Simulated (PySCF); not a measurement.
**Simulated absorption spectrum**

C5H9BO2.
Z-matrix (Å and degrees, PBE0-D3(BJ)/def2-SVP geometry), rows numbered from 1:
```
C 
C   1  1.5165
C   2  1.4980  1  114.75
C   3  1.4077  2  121.57  1   166.82
C   4  1.3878  3  116.66  2  -164.36
O   5  1.2718  4  123.97  3   -13.27
B   6  1.5246  5  117.99  4   -14.56
O   3  1.2709  2  117.15  1   -10.94
H   1  1.0985  2  111.14  3    57.41
H   1  1.0990  2  110.36  3   177.79
H   1  1.0995  2  111.22  3   -62.09
H   2  1.1062  1  110.80  3  -119.38
H   2  1.1022  1  111.82  3   123.94
H   4  1.0887  3  120.98  2     1.37
H   5  1.1006  4  120.55  3   162.95
H   7  1.2110  6  109.29  5   154.39
H   7  1.2245  6  107.94  5   -77.64
```

Method used: TDDFT B3LYP/def2-SVPD, vertical, gas phase, core orbitals frozen in the response in PySCF.

Broadening: Gaussians 0.25 eV wide at half height, area fixed by f = 4.319×10⁻⁹ ∫ε dν̃. The width is an assumption, not a result. The curve ends short of the highest state used, and states not computed would add to its high-energy end.

```tsv
E (eV)	ε (L mol⁻¹ cm⁻¹)
3.31	8
3.44	263
3.58	2181
3.72	3173
3.86	811
4.00	36
4.13	0
4.27	0
4.41	0
4.55	0
4.69	2
4.83	39
4.96	113
5.10	249
5.24	4106
5.38	16132
5.52	11155
5.66	1356
5.79	64
5.93	499
6.07	3123
6.21	8142
6.35	5510
6.48	971
```

Problem. Locate the maxima and give the states behind the curve.

Solution. 337 nm (3.68 eV), ε about 3400, made up of S1 (100%); 229 nm (5.42 eV), ε about 17000, made up of S3 (100%); 199 nm (6.25 eV), ε about 8500, made up of S5 (94%) (ε in L mol⁻¹ cm⁻¹; maxima over ε = 5, shares over 10%). The states used: S1 3.68 eV (f 0.032); S2 4.99 eV (f 0.0011); S3 5.42 eV (f 0.161); S4 6.09 eV (f 0.013); S5 6.26 eV (f 0.075); S6 6.72 eV (f 0.0059); S7 6.75 eV (f 0.0019); S8 6.82 eV (f 0.082); S9 7.04 eV (f 0.0051); S10 7.08 eV (f 0.033).

Problem. On this curve, what absorbance would a 10⁻⁴ mol/L sample give at 365 nm over a 1 cm path?

Solution. 365 nm is 3.397 eV, where ε is about 97 L mol⁻¹ cm⁻¹, so A = ε c l ≈ 0.0097 (Beer–Lambert, with the gas-phase spectrum and the assumed width).

Problem. What would ε be at 5.42 eV, the highest of these maxima, with half the width (0.125 eV)?

Solution. About 34700 L mol⁻¹ cm⁻¹ against 17300, a factor of about 2.00; a lone state at its own centre would give exactly 2.

Problem. Coming from long wavelengths, where does ε first pass 100 L mol⁻¹ cm⁻¹?

Solution. At about 365 nm (3.40 eV), 0.28 eV below S1.

All these states lie below the vertical ionisation energy of 8.95 eV (ΔSCF).

One conformer stands for the species.

The TDDFT B3LYP/def2-SVPD run behind this (17 atoms in its input) took 1.9 min of wall time on one thread of Arm Neoverse V2, with a peak memory of 1.1 GiB. The host was shared, so the time is rough.
